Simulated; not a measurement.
All-electron atom: the gallium ion Ga25+ in [He] 2s2 2p2.

Method: scalar-relativistic Kohn-Sham, r2SCAN, spin-polarised, spherical densities, finite nucleus; open shells are filled with parallel spins first; meta-GGA in the generalised Kohn-Sham scheme; Fermi nuclear charge, rms radius 3.9973 fm; computed with a radial shooting solver on a logarithmic mesh with Libxc functionals.

Energy parts (hartree):
part                       energy
total                 -1360.16162
kinetic                1390.73014
electron-nucleus      -2847.24154
Hartree                 129.74916
exchange-correlation    -33.39938

Orbitals (lengths in bohr, moments of r in powers of bohr; r(90%) holds 90 % of the orbital's charge):
| orbital | occ. | eigenvalue (hartree) | r(90%) |
|---|---|---|---|
| 1s up | 1 | -435.4789 | 0.0865 |
| 1s down | 1 | -434.7587 | 0.0863 |
| 2s up | 1 | -95.53644 | 0.312 |
| 2s down | 1 | -94.32589 | 0.314 |
| 2p up | 2 | -91.18053 | 0.282 |
| 2p down | 0 | -89.64447 | 0.285 |
| 3s up | 0 | -38.78110 | 0.701 |
| 3s down | 0 | -38.00868 | 0.694 |
| 3p up | 0 | -37.44196 | 0.682 |
| 3p down | 0 | -36.66650 | 0.674 |
| 3d up | 0 | -36.17692 | 0.600 |
| 3d down | 0 | -35.54892 | 0.590 |

The highest occupied level is 2p up at -2481.1 eV. The density falls to 0.001 e/bohr^3 at r = 0.67 bohr. The electron density at the nucleus is 2.863e+04 e/bohr^3 (large components only). The spin density at the nucleus is -2.10 e/bohr^3 (1s -36.05, 2s 33.95).

Time and hardware: the calculation behind this took 0.11 s of wall time on one thread (processor not recorded).
